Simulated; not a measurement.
`C[CH2][In]([F])[F]` + CH₃SH → `C[S][In]([F])[F]` + `CC` at 298.15 K and 1 bar (ligand exchange at the In–C bond).

Computed with an electronic-structure code on PBE0-D4/def2-TZVP structures; ΔE is electronic, products minus reactants. CCSD(T)/CBS adds triple-zeta CCSD(T) − MP2 to the extrapolated MP2 energy (def2 sets, frozen cores). This one scheme is used for every species. def2 core potentials past Kr. For In outer-core shells are correlated without core-valence functions, which leaves a few kJ/mol of doubt a bond. Each species was taken in one conformer, which may not be the lowest.

```csv
species,CCSD(T)/CBS energy (Eh),H − E (kJ/mol),S (J/(mol·K))
`C[CH2][In]([F])[F]`,-468.57870,202.0,385.5
CH₃SH,-438.22835,133.0,253.2
`C[S][In]([F])[F]`,-827.12092,134.9,390.2
`CC`,-79.71954,207.7,227.7
```

H − E and S are ideal-gas, rigid-rotor, harmonic terms from PBE0-D4/def2-TZVP, for one conformer and one mirror image of each species. 1 Eh = 2625.50 kJ/mol, R = 8.31446 J/(mol·K).

Problem. By hand: ΔE, ΔH, ΔS and ΔG.

Solution. ΔE = (-827.12092) + (-79.71954) − (-468.57870) − (-438.22835) = -0.03341 Eh = -87.7 kJ/mol. Δ(H − E) = 134.9 + 207.7 − 202.0 − 133.0 = 7.6, so ΔH = -80.1 kJ/mol. ΔS = 390.2 + 227.7 − 385.5 − 253.2 = -20.8 J/(mol·K). ΔG = -80.1 − 298.15 × (-20.8)/1000 = -73.9 kJ/mol.

Problem. By hand: the equilibrium constant, and the temperature at which ΔG would vanish if ΔH and ΔS stayed fixed.

Solution. log₁₀ K = −ΔG/(RT ln 10) = 12.9. ΔG = 0 at ΔH/ΔS = 3851 K, far beyond where these terms or the molecules hold.

ΔH outweighs TΔS. A doubt of 5 kJ/mol in ΔE shifts log₁₀ K by 0.9 here. Other conformers and mirror images would add mixing entropy, several J/(mol·K) or more a flexible species. Modes under 60 cm⁻¹, often nearly free rotors, make the harmonic entropy too high. These are equilibria of isolated gas molecules and say nothing of rates. Largest T1 diagnostic: 0.016 (customary marks: 0.02 for closed shells, 0.045 for open ones).

Wall-clock times of runs on species here (6 to 10 atoms): PBE0-D4/def2-TZVP relaxation (4 runs), 2.7 to 65 s each; PBE0-D4/def2-TZVP vibrational analysis (4 runs), 7.5 s to 2.6 min each. They ran on 2 to 4 threads of Arm Neoverse V1 or Intel Xeon 6975P-C (where recorded). Some hosts were shared with other jobs. The program was a development build.
